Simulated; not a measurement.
`FC(F)(F)S[SiH3]` + `CO[AsH2]` → `CO[AsH][SiH3]` + `FC(F)(F)S`  (ligand exchange at the Si–S bond)

Computed with an electronic-structure code on PBE0-D4/def2-TZVP structures; ΔE is electronic, products minus reactants. CBS: MP2 limit from def2 TZ/QZ plus the TZ coupled-cluster correction, frozen cores. DFT in def2-TZVPP. HSE06 is defined as in plane-wave codes. For As outer-core shells are correlated without core-valence functions, which leaves a few kJ/mol of doubt a bond. Scalar relativity is left out up to krypton. Each species was taken in one conformer, which may not be the lowest.

`FC(F)(F)S[SiH3]`:

Z-matrix (Å, degrees):
```
C
F 1 1.335
F 1 1.330 2 107.9
F 1 1.335 2 106.9 3 -115.8
S 1 1.809 2 112.8 3 119.7
Si 5 2.153 1 99.8 2 61.5
H 6 1.481 5 110.9 1 -60.6
H 6 1.481 5 102.2 1 -179.0
H 6 1.481 5 111.0 1 62.7
```

`CO[AsH2]`:

Z-matrix (Å, degrees):
```
C
O 1 1.407
H 1 1.098 2 111.6
H 1 1.098 2 111.6 3 121.3
H 1 1.093 2 107.7 3 -119.4
As 2 1.784 1 118.1 3 -60.7
H 6 1.538 2 97.5 1 45.6
H 6 1.538 2 97.5 1 -45.6
```

`CO[AsH][SiH3]`:

```xyz
11

C    -1.073    0.302   -1.905
O    -0.729    0.167   -0.545
As    1.029    0.381   -0.180
Si    0.740   -0.131    2.118
H    -2.164    0.312   -1.966
H    -0.699   -0.538   -2.504
H    -0.691    1.235   -2.339
H     1.479   -1.061   -0.474
H     0.098    1.025    2.793
H    -0.087   -1.349    2.306
H     2.095   -0.342    2.696
```

`FC(F)(F)S`:

Cartesian coordinates in Å:
```
F -0.439 1.467 0.679
C 0.086 0.420 0.048
F 1.341 0.266 0.470
F 0.146 0.705 -1.253
S -0.948 -1.018 0.398
H -0.185 -1.839 -0.341
```

| level | ΔE (kJ/mol) |
| --- | --- |
| HSE06-D4 | 34.8 |
| r2SCAN0 | 38.5 |
| HF/def2-TZVPP | 42.1 |
| CCSD/def2-TZVPP | 36.9 |

What does CCSD(T)/CBS give? (An estimate is asked.)

The program gave: +38.2 kJ/mol. The listed levels differ from it by -3.4, 0.3, 3.9, -1.3 kJ/mol.

Largest T1 diagnostic among the species: 0.012.

Leaving LDA and LC-ωPBE aside and taking each functional with its dispersion term where it has one, the values, not all of them listed here, spread over 9.3 kJ/mol, from PBE-D4 to B97M-V. LDA lies +3.1 kJ/mol from PBE without D4. From BLYP to BHLYP (50 % exact exchange), in def2-TZVPP and without D4, ΔE moves by +6.6 kJ/mol.

CCSD(T)/CBS has its own doubt, a few kJ/mol and more with outer-core shells, so smaller differences from it don't rank the levels.

Wall times of runs on species here (6 to 11 atoms): PBE-D4/def2-TZVPP single point (4 runs), 1.2 to 5.5 s each on 2 to 4 threads; HSE06-D4/def2-TZVPP single point (2 runs), 1.6 to 2.6 s each on 2 threads; LC-wPBE/def2-TZVPP single point (2 runs), 2.5 to 6.5 s each on 2 to 4 threads; B97M-V/def2-TZVPP single point (4 runs), 3.1 to 16 s each on 2 to 4 threads; CCSD(T)/def2-TZVPP single point (4 runs), 6 s to 2 min each on 2 to 4 threads, plus one NVIDIA H100 GPU for one of the runs; PBE0-D4/def2-TZVP vibrational analysis (4 runs), 49 s to 13 min each on 2 to 4 threads. The processor was Intel Xeon at 2.6 GHz (where recorded). Some hosts and some GPUs were shared with other jobs. The program was a development build.
